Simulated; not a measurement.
Reactions of `[AlH2][NH][Si]1(Cl)CO1`.

Calculated with an electronic-structure code (gas phase, PBE0-D4/def2-TZVP geometries, no zero-point term in ΔE). CCSD(T)/CBS adds triple-zeta CCSD(T) − MP2 to the extrapolated MP2 energy (def2 sets, frozen cores). This one scheme is used for every species, atoms too. Functionals use def2-TZVPP. B3LYP here is the variant with VWN-RPA as its local correlation; programs differ in this. Open shells (•) are unrestricted, without spin–orbit coupling. Spin–orbit coupling would lower the free atoms: a little for Al, C, Cl, O, Si. One conformer a species, not always the lowest.

| reaction | CCSD(T)/CBS(def2) (eV) |
| --- | --- |
| `[AlH2][NH][Si]1(Cl)CO1` + NH₃ → `N[Si]1(Cl)CO1` + `[NH2][AlH2]` | ? |
| `[AlH2][NH][Si]1(Cl)CO1` + silanol → `[SiH3]O[Si]1(Cl)CO1` + `[NH2][AlH2]` | -0.45 |
| `[AlH2][NH][Si]1(Cl)CO1` + H₂O → `O[Si]1(Cl)CO1` + `[NH2][AlH2]` | -0.23 |
| `[AlH2][NH][Si]1(Cl)CO1` + `[NH2][AlH2]` → `[AlH2][NH][AlH2]` + `N[Si]1(Cl)CO1` | ? |
| `[AlH2][NH][Si]1(Cl)CO1` → Al• + C• + Cl• + 5 H• + N• + O• + Si• | 40.46 |
| `[AlH2][NH][Si]1(Cl)CO1` + CH₃OH → `C[O][AlH2]` + `N[Si]1(Cl)CO1` | -0.31 |

Q: Fill in the missing values. (Best estimate.)

A: Computed: `[AlH2][NH][Si]1(Cl)CO1` + NH₃ → `N[Si]1(Cl)CO1` + `[NH2][AlH2]`: +0.09 eV; `[AlH2][NH][Si]1(Cl)CO1` + `[NH2][AlH2]` → `[AlH2][NH][AlH2]` + `N[Si]1(Cl)CO1`: +0.09 eV.

Largest T1 diagnostic: 0.018, for Al•.

Wall-clock times of runs on species here (3 to 11 atoms): PBE0-D4/def2-TZVPP single point (11 runs), 0.2 to 4.4 s each; PBE0-D4/def2-TZVP vibrational analysis (8 runs), 0.8 s to 2.3 min each. They ran on 2 to 4 threads of various AMD EPYC, Arm Neoverse and Intel Xeon processors (where recorded). Some hosts were shared with other jobs. The program was a development build.
